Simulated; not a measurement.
`C=[CH][Ga]([F])[F]` + CH₃NH₂ → `C[NH][Ga]([F])[F]` + `C=C` at 500 K and 1 bar (ligand exchange at a Ga–C bond).

Isolated molecules relaxed with PBE0-D4/def2-TZVP; ΔE leaves out vibrations. CCSD(T)/CBS is the MP2 limit (def2-TZVPP, def2-QZVPP) plus CCSD(T) − MP2 in def2-TZVPP, frozen cores. This one scheme is used for every species. For Ga outer-core shells are correlated without core-valence functions, which leaves a few kJ/mol of doubt a bond. Scalar relativity is left out up to krypton. Each species was taken in one conformer, which may not be the lowest.

| species | CCSD(T)/CBS energy (Eh) | H − E (kJ/mol) | S (J/(mol·K)) |
| --- | --- | --- | --- |
| `C=[CH][Ga]([F])[F]` | -2201.50275 | 163.3 | 401.9 |
| CH₃NH₂ | -95.75281 | 191.8 | 270.3 |
| `C[NH][Ga]([F])[F]` | -2218.78622 | 198.2 | 417.7 |
| `C=C` | -78.48111 | 155.1 | 245.3 |

H − E and S are ideal-gas, rigid-rotor, harmonic terms from PBE0-D4/def2-TZVP, for one conformer and one mirror image of each species. 1 Eh = 2625.50 kJ/mol, R = 8.31446 J/(mol·K).

**Question.** By hand: ΔE, ΔH, ΔS and ΔG.

**Answer.** ΔE = (-2218.78622) + (-78.48111) − (-2201.50275) − (-95.75281) = -0.01177 Eh = -30.9 kJ/mol. Δ(H − E) = 198.2 + 155.1 − 163.3 − 191.8 = -1.8, so ΔH = -32.7 kJ/mol. ΔS = 417.7 + 245.3 − 401.9 − 270.3 = -9.2 J/(mol·K). ΔG = -32.7 − 500 × (-9.2)/1000 = -28.1 kJ/mol.

**Question.** By hand: the equilibrium constant, and the temperature at which ΔG would vanish if ΔH and ΔS stayed fixed.

**Answer.** log₁₀ K = −ΔG/(RT ln 10) = 2.9. ΔG = 0 at ΔH/ΔS = 3554 K, far beyond where these terms or the molecules hold.

The number of gas molecules stays the same, so ΔS is small and ΔH decides. A doubt of 5 kJ/mol in ΔE shifts log₁₀ K by 0.5 here. Other conformers and mirror images would add mixing entropy, several J/(mol·K) or more a flexible species. These are equilibria of isolated gas molecules and say nothing of rates. Largest T1 diagnostic: 0.014 (customary marks: 0.02 for closed shells, 0.045 for open ones).

Wall-clock times of runs on species here (6 to 9 atoms): PBE0-D4/def2-TZVPP single point (4 runs), 0.5 to 2.6 s each; PBE0-D4/def2-TZVP relaxation (4 runs), 2.9 to 40 s each; MP2/def2-QZVPP single point (3 runs), 4.9 to 19 s each; PBE0-D4/def2-TZVP vibrational analysis (4 runs), 12 s to 2.1 min each. They ran on 2 to 4 threads of various AMD EPYC, Arm Neoverse and Intel Xeon processors (where recorded). Some hosts were shared with other jobs. The program was a development build.
